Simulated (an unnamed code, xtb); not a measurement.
## C2NSi−: which of two structures lies lower

We compare X, a singlet given by its coordinates, with Y, `[C-]#CN=[Si]`, a singlet. Both are isolated ions in the gas phase, relaxed with B3LYP-D3(BJ)/def2-SVPD.

X (Å):

```yaml
atoms:
  - { symbol: C, position_ang: [0.0000, 0.0000, -1.9651] }
  - { symbol: C, position_ang: [0.0000, 0.0000, 0.5421] }
  - { symbol: N, position_ang: [0.0000, 0.0000, -0.7749] }
  - { symbol: Si, position_ang: [0.0000, 0.0000, 2.1979] }
```

Close contacts (Å): C1–N3 1.19, C2–N3 1.32, C2–Si4 1.66.

Y (Å):

| atom | x (Å) | y (Å) | z (Å) |
| --- | --- | --- | --- |
| C | 0.0000 | 0.0000 | -0.7316 |
| C | 0.0000 | 0.0000 | -1.9968 |
| N | 0.0000 | 0.0000 | 0.5646 |
| Si | 0.0000 | 0.0000 | 2.1638 |

Task: Estimate E(Y) − E(X) at the level CCSD(T)/def2-TZVPPD.

Result: Calculated at CCSD(T)/def2-TZVPPD: E(Y) − E(X) = +7.6 kcal/mol, so structure X lies lower.

Level by level:

```json
{"level": "GFN2-xTB", "geometry": "GFN2-xTB", "E(Y) − E(X) (kcal/mol)": "−22.2", "departure from the last row (kcal/mol)": "−29.8", "job, with rough time for the two": "optimisation"}
{"level": "HF/STO-3G", "geometry": "GFN2-xTB", "E(Y) − E(X) (kcal/mol)": "−11.5", "departure from the last row (kcal/mol)": "−19.1", "job, with rough time for the two": "single point, 0.2 s"}
{"level": "r2SCAN-D4/def2-SVPD", "geometry": "GFN2-xTB", "E(Y) − E(X) (kcal/mol)": "+7.3", "departure from the last row (kcal/mol)": "−0.2", "job, with rough time for the two": "single point, 2.4 s"}
{"level": "B3LYP-D3(BJ)/def2-SVPD", "geometry": "B3LYP-D3(BJ)/def2-SVPD", "E(Y) − E(X) (kcal/mol)": "+6.9", "departure from the last row (kcal/mol)": "−0.6", "job, with rough time for the two": "optimisation, 10 s"}
{"level": "HF/def2-TZVPPD", "geometry": "B3LYP-D3(BJ)/def2-SVPD", "E(Y) − E(X) (kcal/mol)": "+14.5", "departure from the last row (kcal/mol)": "+7.0", "job, with rough time for the two": "part of the CCSD(T) run"}
{"level": "MP2/def2-TZVPPD", "geometry": "B3LYP-D3(BJ)/def2-SVPD", "E(Y) − E(X) (kcal/mol)": "+5.5", "departure from the last row (kcal/mol)": "−2.1", "job, with rough time for the two": "part of the CCSD(T) run"}
{"level": "CCSD(T)/def2-TZVPPD", "geometry": "B3LYP-D3(BJ)/def2-SVPD", "E(Y) − E(X) (kcal/mol)": "+7.6", "departure from the last row (kcal/mol)": "", "job, with rough time for the two": "single point, 18 s"}
```

GFN2-xTB, HF/STO-3G put the two in the other order. The largest departure from CCSD(T)/def2-TZVPPD is that of GFN2-xTB, 29.8 kcal/mol.

With harmonic frequencies from B3LYP-D3(BJ)/def2-SVPD (ideal gas, rigid rotor, one conformer each, 298.15 K, 1 atm): the zero-point term adds −0.3 kcal/mol; ΔH is +7.3 and ΔG +7.2 kcal/mol.

The T1 diagnostic of structure Y is large, so the coupled-cluster value is less sure. The correlated steps freeze 8 core orbitals. Codes used: unnamed code, xtb 6.7.1; the last row on 2 threads of Arm Neoverse V1 on a shared host.
